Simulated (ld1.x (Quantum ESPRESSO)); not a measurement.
**Mg PAW: all-electron and pseudo phase curves**

* Element: Mg
* Generator: ld1.x (Quantum ESPRESSO) 7.5
* Type: PAW
* Functional: BLYP
* Relativity: scalar-relativistic
* Frozen core: [Ne]
* Valence charge: 2
* Reference configuration: 3s1.5 3p0.5
* Partial waves: 3s (bound): rcut 1.85, rcutus 2.20 bohr; 3s channel at 0.05 Ry: rcut 1.85, rcutus 2.20 bohr; 3p (bound): rcut 2.40, rcutus 2.80 bohr; 3p channel at 1.65 Ry: rcut 2.40, rcutus 2.80 bohr; 3d channel at 0.35 Ry: rcut 2.10, rcutus 2.70 bohr
* Local potential: all-electron potential smoothed inside 2.25 bohr (lloc = -1)
* Core correction: Bessel-smoothed model core, default radius (core density twice the valence density)
* Augmentation charge: PSQ, radius 1.75 bohr

The phase is arctan(r·u′/u) with u = r·R(r), unwrapped; energies in Ry, scanned from -2 to 5 Ry. A pole is an energy at which the radial function vanishes at the test radius. The pseudo phase is shifted by a multiple of π to meet the all-electron one at the reference energy, and phase errors are pseudo minus all-electron; the curves can meet again beyond the range given. Levels narrower than the energy grid can be missing from the lists of poles.

```csv
channel,radius (bohr),reference energy (Ry),"poles, all-electron","poles, pseudo",unbroken range about the reference energy with phases within 0.05 rad,phase error 1 Ry above the reference energy (rad)
s,3.07,-0.38,0.56,"0.56, 4.68",below 2.4,-0.000
p,3.07,-0.12,1.21,1.21,below 3.1,-0.000
d,3.07,0.35,1.86,1.90,below 2.8,+0.005
```

Phases in the p channel:

| E (Ry) | all-electron | pseudo |
| --- | --- | --- |
| -2.00 | 1.317 | 1.317 |
| -1.52 | 1.270 | 1.270 |
| -1.04 | 1.187 | 1.186 |
| -0.56 | 0.985 | 0.985 |
| -0.08 | 0.117 | 0.117 |
| 0.40 | -1.175 | -1.175 |
| 0.88 | -1.478 | -1.478 |
| 1.36 | -1.603 | -1.603 |
| 1.84 | -1.696 | -1.696 |
| 2.32 | -1.806 | -1.807 |
| 2.80 | -2.028 | -2.039 |
| 3.28 | -2.918 | -3.052 |
| 3.76 | -4.177 | -4.252 |
| 4.24 | -4.471 | -4.511 |
| 4.72 | -4.581 | -4.614 |

Cost: the calculation behind this took 2.3 s of wall time on one thread (processor not recorded).
